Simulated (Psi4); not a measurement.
Someone meant to run BLYP/def2-SV(P) in Psi4 1.11 on Rh (SMILES [Rh]), quartet (core potentials on Rh).

Psi4 was given this input:
```
memory 2 GB

molecule {
0 6
  Rh    0.00000000    0.00000000    0.00000000
}

set basis def2-sv(p)
set reference uks

energy('blyp')
print_variables()
```

Output, abridged:

```
   => Loading Basis Set <=

    Name: DEF2-SV(P)
    Role: ORBITAL
    Keyword: BASIS

    !!!  WARNING: ECP capability is in beta. Please check occupations closely.  !!!

         ---------------------------------------------------------
                                   SCF
               by Justin Turney, Rob Parrish, Andy Simmonett
                          and Daniel G. A. Smith
                              UKS Reference
         ---------------------------------------------------------

  ==> Geometry <==

    Molecular point group: d2h
    Geometry (in Angstrom), charge = 0, multiplicity = 6:

       Center              X                  Y                   Z               Mass
    ------------   -----------------  -----------------  -----------------  -----------------
         RH           0.000000000000     0.000000000000     0.000000000000   102.905498000000

  Running in d2h symmetry.

  Rotational constants: A = ************  B = ************  C = ************ [cm^-1]
  Rotational constants: A = ************  B = ************  C = ************ [MHz]
  Nuclear repulsion =    0.000000000000000

  Charge       = 0
  Multiplicity = 6
  Electrons    = 17
  Nalpha       = 11
  Nbeta        = 6

  ==> Algorithm <==

  SCF Algorithm Type is DF.
  DIIS enabled.
  MOM disabled.
  Fractional occupation disabled.
  Guess Type is CORE.
  Energy threshold   = 1.00e-06
  Density threshold  = 1.00e-06
  Integral threshold = 1.00e-12

  ==> Primary Basis <==

  Basis Set: DEF2-SV(P)
    Blend: DEF2-SV(P)
    Number of shells: 10
    Number of basis functions: 24
    Number of Cartesian functions: 26
    Spherical Harmonics?: true
    Max angular momentum: 2

  Core potential: DEF2-SV(P)
    Number of shells: 4
    Number of ECP primitives: 14
    Number of ECP core electrons: 28
    Max angular momentum: 3

  ==> DFT Potential <==

   => LibXC <=

    Version 7.1.2
    S. Lehtola, C. Steigemann, M. J. T. Oliveira, and M. A. L. Marques,  SoftwareX 7, 1–5 (2018) (10.1016/j.softx.2017.11.002)

   => Composite Functional: BLYP <=

    BLYP GGA Exchange-Correlation Functional

    P.J. Stephens et. al., J. Phys. Chem., 98, 11623-11627, 1994
    B. Miehlich et. al., Chem. Phys. Lett., 157(3), 200-206 1989

    Deriv               =              1
    GGA                 =           TRUE
    Meta                =          FALSE

    Exchange Hybrid     =          FALSE
    MP2 Hybrid          =          FALSE

   => Exchange Functionals <=

[...]
   @S   Expected:                2.500000000E+00
   @S   Observed:                2.500000000E+00

    Orbital Energies [Eh]
    ---------------------

    Alpha Occupied:

[...]
    Alpha Virtual:

[...]
       9Ag    47.729016

    Beta Occupied:

[...]
    Beta Virtual:

[...]
    Final Occupation by Irrep:
             Ag   B1g   B2g   B3g    Au   B1u   B2u   B3u
    DOCC [     2,    1,    0,    0,    0,    1,    1,    1 ]
    SOCC [     2,    0,    1,    1,    0,    1,    0,    0 ]
    NA   [     4,    1,    1,    1,    0,    2,    1,    1 ]
    NB   [     2,    1,    0,    0,    0,    1,    1,    1 ]

  @DF-UKS Final Energy:  -110.24054340039012

   => Energetics <=

    Nuclear Repulsion Energy =              0.0000000000000000
    One-Electron Energy =                -190.6189225002037801
    Two-Electron Energy =                  91.5039883916467289
    DFT Exchange-Correlation Energy =     -11.1256092918330687
    Empirical Dispersion Energy =           0.0000000000000000
    VV10 Nonlocal Energy =                  0.0000000000000000
    Total Energy =                       -110.2405434003901235

  UHF NO Occupations:
  HONO-2 :    1B3g 1.0000000
  HONO-1 :    3 Ag 1.0000000
  HONO-0 :    4 Ag 1.0000000
  LUNO+0 :    2B1g 0.0000764
  LUNO+1 :    5 Ag 0.0000138
  LUNO+2 :    2B2u 0.0000014
  LUNO+3 :    2B3u 0.0000014

Computation Completed

Properties will be evaluated at   0.000000,   0.000000,   0.000000 [a0]

Properties computed using the SCF density matrix

 Multipole Moments:

 ------------------------------------------------------------------------------------
     Multipole            Electronic (a.u.)      Nuclear  (a.u.)        Total (a.u.)
 ------------------------------------------------------------------------------------

 L = 1.  Multiply by 2.5417464519 to convert [e a0] to [Debye]
 Dipole X            :          0.0000000            0.0000000            0.0000000
 Dipole Y            :          0.0000000            0.0000000            0.0000000
 Dipole Z            :          0.0000000            0.0000000            0.0000000
 Magnitude           :                                                    0.0000000

 ------------------------------------------------------------------------------------

  Variable Map:
  ----------------------------------------------------------------------------
[...]
  Array Variable Map:
  ----------------------------------------------------------------------------
[...]
[...]
```

Diagnose this run.

The multiplicity was typed as 6. The run ends without an error, but with the wrong result: -110.24054 Eh against -110.42094 Eh for the correct input (113.2 kcal/mol). Signs: <S^2> 8.75 in place of 3.75. Mend: 0 4.
```diff
 molecule {
-0 6
+0 4
```
